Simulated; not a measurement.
Reaction (ligand exchange at the Si–C bond): `C=C[Si](F)(F)Cl` + NH₃ → `N[Si](F)(F)Cl` + ethylene

Program: an electronic-structure code. Geometries: PBE0-D4/def2-TZVP. ΔE: electronic, gas phase. CCSD(T)/CBS adds triple-zeta CCSD(T) − MP2 to the extrapolated MP2 energy (def2 sets, frozen cores). This one scheme is used for every species. Functionals use def2-TZVPP. B3LYP here is the variant with VWN-RPA as its local correlation; programs differ in this. HSE06 is defined as in plane-wave codes. Each species was taken in one conformer, which may not be the lowest.

```json
{"level": "LDA (SPW92)", "ΔE (kcal/mol)": "-13.8", "difference from CCSD(T)/CBS": "0.2"}
{"level": "PBE-D4", "ΔE (kcal/mol)": "-12.0", "difference from CCSD(T)/CBS": "2.0"}
{"level": "revPBE-D4", "ΔE (kcal/mol)": "-11.7", "difference from CCSD(T)/CBS": "2.3"}
{"level": "BLYP-D4", "ΔE (kcal/mol)": "-12.8", "difference from CCSD(T)/CBS": "1.2"}
{"level": "r2SCAN-D4", "ΔE (kcal/mol)": "-14.0", "difference from CCSD(T)/CBS": "0.0"}
{"level": "B97M-V", "ΔE (kcal/mol)": "-13.9", "difference from CCSD(T)/CBS": "0.1"}
{"level": "PBE0-D4", "ΔE (kcal/mol)": "-13.2", "difference from CCSD(T)/CBS": "0.8"}
{"level": "B3LYP-D4", "ΔE (kcal/mol)": "-13.8", "difference from CCSD(T)/CBS": "0.2"}
{"level": "r2SCAN0-D4", "ΔE (kcal/mol)": "-14.7", "difference from CCSD(T)/CBS": "-0.7"}
{"level": "BHLYP-D4", "ΔE (kcal/mol)": "-15.1", "difference from CCSD(T)/CBS": "-1.1"}
{"level": "ωB97X-V", "ΔE (kcal/mol)": "-14.1", "difference from CCSD(T)/CBS": "-0.1"}
{"level": "ωB97M-V", "ΔE (kcal/mol)": "-14.2", "difference from CCSD(T)/CBS": "-0.2"}
{"level": "B2PLYP", "ΔE (kcal/mol)": "-14.6", "difference from CCSD(T)/CBS": "-0.6"}
{"level": "PBE-QIDH", "ΔE (kcal/mol)": "-14.3", "difference from CCSD(T)/CBS": "-0.3"}
{"level": "PBE", "ΔE (kcal/mol)": "-12.7", "difference from CCSD(T)/CBS": "1.3"}
{"level": "revPBE", "ΔE (kcal/mol)": "-12.4", "difference from CCSD(T)/CBS": "1.6"}
{"level": "BLYP", "ΔE (kcal/mol)": "-13.9", "difference from CCSD(T)/CBS": "0.1"}
{"level": "PBE0", "ΔE (kcal/mol)": "-13.8", "difference from CCSD(T)/CBS": "0.2"}
{"level": "B3LYP", "ΔE (kcal/mol)": "-14.8", "difference from CCSD(T)/CBS": "-0.8"}
{"level": "r2SCANh", "ΔE (kcal/mol)": "-14.5", "difference from CCSD(T)/CBS": "-0.5"}
{"level": "r2SCAN0", "ΔE (kcal/mol)": "-15.0", "difference from CCSD(T)/CBS": "-1.0"}
{"level": "HSE06", "ΔE (kcal/mol)": "-13.8", "difference from CCSD(T)/CBS": "0.2"}
{"level": "BHLYP", "ΔE (kcal/mol)": "-16.0", "difference from CCSD(T)/CBS": "-2.0"}
{"level": "CAM-B3LYP", "ΔE (kcal/mol)": "-15.6", "difference from CCSD(T)/CBS": "-1.6"}
{"level": "LC-ωPBE", "ΔE (kcal/mol)": "-14.7", "difference from CCSD(T)/CBS": "-0.7"}
{"level": "RPA@PBE/def2-TZVPP", "ΔE (kcal/mol)": "-13.1", "difference from CCSD(T)/CBS": "0.9"}
{"level": "HF/def2-SVP", "ΔE (kcal/mol)": "-15.8", "difference from CCSD(T)/CBS": "-1.8"}
{"level": "MP2/def2-SVP", "ΔE (kcal/mol)": "-13.4", "difference from CCSD(T)/CBS": "0.6"}
{"level": "CCSD(T)/def2-SVP", "ΔE (kcal/mol)": "-13.1", "difference from CCSD(T)/CBS": "0.9"}
{"level": "HF/def2-TZVPP", "ΔE (kcal/mol)": "-17.3", "difference from CCSD(T)/CBS": "-3.3"}
{"level": "MP2/def2-TZVPP", "ΔE (kcal/mol)": "-13.9", "difference from CCSD(T)/CBS": "0.1"}
{"level": "SCS-MP2/def2-TZVPP", "ΔE (kcal/mol)": "-14.3", "difference from CCSD(T)/CBS": "-0.3"}
{"level": "CCSD/def2-TZVPP", "ΔE (kcal/mol)": "-14.5", "difference from CCSD(T)/CBS": "-0.5"}
{"level": "CCSD(T)/def2-TZVPP", "ΔE (kcal/mol)": "-13.9", "difference from CCSD(T)/CBS": "0.1"}
{"level": "HF/def2-QZVPP", "ΔE (kcal/mol)": "-17.4", "difference from CCSD(T)/CBS": "-3.4"}
{"level": "MP2/def2-QZVPP", "ΔE (kcal/mol)": "-14.0", "difference from CCSD(T)/CBS": "0.0"}
{"level": "SCS-MP2/def2-QZVPP", "ΔE (kcal/mol)": "-14.4", "difference from CCSD(T)/CBS": "-0.4"}
{"level": "HF/CBS(def2)", "ΔE (kcal/mol)": "-17.4", "difference from CCSD(T)/CBS": "-3.4"}
{"level": "MP2/CBS(def2)", "ΔE (kcal/mol)": "-14.0", "difference from CCSD(T)/CBS": "0.0"}
{"level": "CCSD/CBS(def2)", "ΔE (kcal/mol)": "-14.6", "difference from CCSD(T)/CBS": "-0.6"}
{"level": "CCSD(T)/CBS", "ΔE (kcal/mol)": "-14.0", "difference from CCSD(T)/CBS": "0"}
```

Largest T1 diagnostic among the species: 0.011.

From PBE to PBE0 (25 % exact exchange), in def2-TZVPP and without D4, ΔE moves by −1.1 kcal/mol. In def2-TZVPP, CCSD(T) changes the Hartree–Fock value by +3.4 kcal/mol (the triples alone add +0.6 kcal/mol) and MP2 changes it by +3.3 kcal/mol. At CCSD(T), def2-SVP lies +0.9 kcal/mol from the extrapolated value and def2-TZVPP +0.1 kcal/mol.

CCSD(T)/CBS has its own doubt, a few kJ/mol and more with outer-core shells, so smaller differences from it don't rank the levels.

Wall-clock times of runs on species here (4 to 9 atoms): LC-wPBE/def2-TZVPP single point (3 runs), 0.65 to 53 s each on 2 threads; PBE-D4/def2-TZVPP single point (4 runs), 0.65 to 3.3 s each on 2 to 4 threads; CCSD(T)/def2-SVP single point (4 runs), 0.35 to 12 s each on 2 to 4 threads; wB97X-V/def2-TZVPP single point (4 runs), 1.5 to 51 s each on 2 to 4 threads; PBE0-D4/def2-TZVP vibrational analysis (3 runs), 7.5 s to 2.5 min each on 2 to 4 threads; MP2/def2-QZVPP single point, 20 s on 4 threads. The processor was AMD EPYC 7R13 (where recorded). Some hosts were shared with other jobs. The program was a development build.
